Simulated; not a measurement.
All-electron atom: Cf+ in [Rn] 5f10 7s1 (the NIST ground configuration).

Method: Dirac Kohn-Sham, BLYP, spin-unpolarised, spherical densities, point nucleus; open shells are shared between the two j in proportion to 2j + 1; speed of light set to 685.18 atomic units (5 times the physical value, a model run); computed with a radial shooting solver on a logarithmic mesh with Libxc functionals.

Energy parts (hartree):
total: -29921.2146
kinetic: 30115.1572
electron-nucleus: -71162.0543
Hartree: 11611.3788
exchange-correlation: -485.6963

Orbitals (lengths in bohr, moments of r in powers of bohr; <r^-3> diverges for s and p1/2; r(max) is where P^2 peaks):
orbital,occ.,eigenvalue (hartree),<r^2>,r(max),<r^-3>,small-component weight
1s1/2,2,-4232.394,0.0003140,0.01014,-,5.08e-03
2s1/2,2,-745.6926,0.004789,0.05492,-,1.15e-03
2p1/2,2,-722.9960,0.003502,0.04236,-,1.16e-03
2p3/2,4,-717.6672,0.003548,0.04269,34630,1.15e-03
3s1/2,2,-191.8546,0.02865,0.1481,-,4.04e-04
3p1/2,2,-180.6176,0.02603,0.1385,-,4.03e-04
3p3/2,4,-179.3958,0.02626,0.1391,7981,4.01e-04
3d3/2,4,-158.5057,0.01973,0.1080,1462,3.99e-04
3d5/2,6,-158.1651,0.01980,0.1082,1445,3.98e-04
4s1/2,2,-50.00865,0.1261,0.3205,-,1.49e-04
4p1/2,2,-44.70544,0.1256,0.3166,-,1.45e-04
4p3/2,4,-44.38037,0.1266,0.3178,2128,1.44e-04
4d3/2,4,-34.51025,0.1236,0.3043,361.5,1.36e-04
4d5/2,6,-34.42682,0.1239,0.3047,357.0,1.36e-04
4f5/2,6,-20.68196,0.1122,0.2552,95.18,1.23e-04
4f7/2,8,-20.65653,0.1123,0.2554,94.90,1.23e-04
5s1/2,2,-10.99876,0.5157,0.6480,-,4.98e-05
5p1/2,2,-8.86034,0.5566,0.6643,-,4.62e-05
5p3/2,4,-8.77855,0.5610,0.6668,535.6,4.59e-05
5d3/2,4,-5.01770,0.6817,0.7068,77.09,3.78e-05
5d5/2,6,-5.00001,0.6836,0.7077,76.08,3.77e-05
5f5/2,4.28571,-0.64151,1.443,0.8356,11.01,2.06e-05
5f7/2,5.71429,-0.63866,1.447,0.8362,10.97,2.06e-05
6s1/2,2,-1.61524,2.698,1.398,-,1.05e-05
6p1/2,2,-1.03909,3.504,1.537,-,8.04e-06
6p3/2,4,-1.02758,3.542,1.544,75.34,7.96e-06
7s1/2,1,-0.28754,19.58,3.684,-,1.37e-06

The highest occupied level is 7s1/2 at -7.824 eV. The density falls to 0.001 e/bohr^3 at r = 4.62 bohr.

The run behind this took 0.29 s on one thread (processor not recorded).
